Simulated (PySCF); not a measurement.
Peak assignment

Atoms are numbered as in `[CH3:1][C:2]([CH3:3])([CH3:4])[S:5][Si:6]([CH3:7])([CH3:8])[Si:9]([CH3:10])([CH3:11])[Cl:12]`; H(Xn) means a hydrogen on atom n.

- shieldings: GIAO B97-2/pcSseg-1
- PBE0-D3(BJ)/def2-SVP geometry
- program: PySCF 2.14.0 with density-fitted response routines
- averaged over atoms made equivalent by symmetry, fast rotation or ring inversion, single conformer, no solvent, no relativistic terms

Scale: $^{13}$C, $^{1}$H vs TMS (reference shieldings calculated alike).

(1) Assign these signals to the numbered atoms. $^{13}$C{$^{1}$H} NMR (computed): δ 50.6 (C), 36.0 (CH3), 2.5 (CH3), 1.1 (CH3).

(2) Assign these signals to the numbered atoms. $^{1}$H NMR (400 MHz, computed): δ 1.37 (s, 9H), 0.53 (s, 6H), 0.44 (s, 6H).

Answers

(1) 
50.6 → C2, fully substituted sp3 carbon bonded to S
36.0 → C1/C3/C4, methyl carbon: aliphatic region, no heteroatom directly attached
2.5 → C10/C11, methyl carbon bonded to Si: an electropositive neighbour leaves it electron-rich and shielded
1.1 → C7/C8, methyl carbon bonded to Si

C10/C11 and C7/C8 lie closer than the usual error of such a calculation, so a measured spectrum could show them in the other order.

(2) 
| δ (ppm) | atoms | environment | reason |
| --- | --- | --- | --- |
| 1.37 | H(C1)/H(C3)/H(C4) | hydrogen on a methyl carbon | – |
| 0.53 | H(C7)/H(C8) | hydrogen on a methyl carbon bonded to Si | an electropositive neighbour shields it, as in TMS itself |
| 0.44 | H(C10)/H(C11) | hydrogen on a methyl carbon bonded to Si | – |

H(C7)/H(C8) and H(C10)/H(C11) lie closer than the usual error of such a calculation, so a measured spectrum could show them in the other order.

Shifts are as computed. Against solution values, carbons near 30 ppm lie about +1 ppm off and those near 130 ppm about +2 ppm. Of 1211 compounds with measured shifts, 218 miss one by over three times the rms of a fit or turn the order of signals round; such compounds aren't used in these exercises. No couplings were computed; multiplicities are counted from neighbouring protons, with m where these are inequivalent, close in shift, in a saturated or five-membered ring or joined by F or P, and br s for small geminal =CH2 splittings.

Cost: the B97-2/pcSseg-1 NMR shielding run behind this (33 atoms in its input) took 2.7 min (wall time) on 2 threads of AMD EPYC, with a peak memory of 2.9 GiB. The host was shared, so the time is rough.
